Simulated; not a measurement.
Isolated molecules relaxed with PBE0-D4/def2-TZVP; ΔE leaves out vibrations. CCSD(T)/CBS is the MP2 limit (def2-TZVPP, def2-QZVPP) plus CCSD(T) − MP2 in def2-TZVPP, frozen cores. This one scheme is used for every species. For Br outer-core shells are correlated without core-valence functions, which leaves a few kJ/mol of doubt a bond. Scalar relativity is left out up to krypton. One conformer a species, not always the lowest.

Reaction (formal hydrolysis of a C–Al bond): `C=[C](Br)[AlH][CH3]` + H₂O → `C=C(O)Br` + `[CH3][AlH2]`

| level | ΔE (kJ/mol) |
| --- | --- |
| MP2/def2-QZVPP | 98.4 |
| SCS-MP2/def2-QZVPP | 93.5 |

**Question.** What does CCSD(T)/CBS give? (Best estimate.)

**Answer.** The program gave: +96.5 kJ/mol. The listed levels differ from it by 1.9, -3.0 kJ/mol.

Largest T1 diagnostic among the species: 0.010.

In def2-TZVPP, CCSD(T) changes the Hartree–Fock value by +12.4 kJ/mol (the triples alone add +1.2 kJ/mol) and MP2 changes it by +16.9 kJ/mol. From PBE to PBE0 (25 % exact exchange), in def2-TZVPP and without D4, ΔE moves by +3.5 kJ/mol. The D4 term adds +6.4 kJ/mol with B3LYP and +3.9 kJ/mol with PBE0; it sums over pairs of atoms, weighted by their polarisabilities, and B3LYP, whose exchange is more repulsive, gets the larger term.

B3LYP here is the variant with VWN-RPA as its local correlation; programs differ in this.

CCSD(T)/CBS has its own doubt, a few kJ/mol and more with outer-core shells, so smaller differences from it don't rank the levels.

Wall-clock times of runs on species here (3 to 11 atoms): PBE0-D4/def2-TZVPP single point (4 runs), 0.2 to 4.1 s each on 2 to 4 threads; CCSD(T)/def2-QZVPP single point (2 runs), 1.4 s to 6.2 min each on 2 threads. They ran on Arm Neoverse V1 or Arm Neoverse V2 (where recorded). Some hosts were shared, so the times are rough. The program was a development build.
